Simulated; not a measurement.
Values are calculated unless marked as measured or tabulated.
All-electron atom: Li I in [He] 2p1 (not the ground configuration). Code: a radial shooting solver on a logarithmic mesh with Libxc functionals. Model: non-relativistic Kohn-Sham, TPSS, spin-polarised, spherical densities, point nucleus; open shells are filled with parallel spins first; meta-GGA in the generalised Kohn-Sham scheme.

X-ray form factor f0, the Fourier transform of the density (f0(0) = 3):

sin(theta)/lambda (1/angstrom),f0 (electrons)
0.05,2.596
0.1,2.092
0.15,1.867
0.2,1.750
0.25,1.639
0.3,1.516
0.4,1.260
0.5,1.020
0.6,0.812
0.8,0.506
1,0.317
1.25,0.182
1.5,0.109
2,0.045

Timing: the calculation behind this needed 0.19 s of wall time on one thread (processor not recorded).
